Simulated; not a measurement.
Task: Charge is removed step by step from the 5p3/2 level of the dysprosium ion Dy+, starting from [Kr] 4d10 4f10 5s2 5p(1/2: 2, 3/2: 4) 6s1. Calculated with a radial shooting solver on a logarithmic mesh with Libxc functionals: Dirac Kohn-Sham, LDA (Slater exchange, Perdew-Wang correlation), spin-unpolarised, spherical densities, point nucleus; open shells fill j = l - 1/2 first. At the starting occupation the eigenvalue is -30.624 eV. Estimate the energy to remove one whole electron from this level, the eigenvalue at the end, and how far E(n) bends from a straight line.

Result: Delta-SCF 36.569 eV; final eigenvalue -42.703 eV; the deviation from the straight line is -1.511 eV at 0.5 electron removed, the largest on the grid computed. Slater's transition state (half an electron removed) gives 36.522 eV. Integrating minus the eigenvalue over the occupation (Janak's theorem) gives 36.569 eV. The mean slope of the eigenvalue, de/dn, is 12.1 eV per electron.

Timing: 9 timed runs behind this needed 0.23 to 0.26 s of wall time each (median 0.24 s), on one thread of Arm Neoverse N1. The hosts were shared with other jobs, which can slow a run.
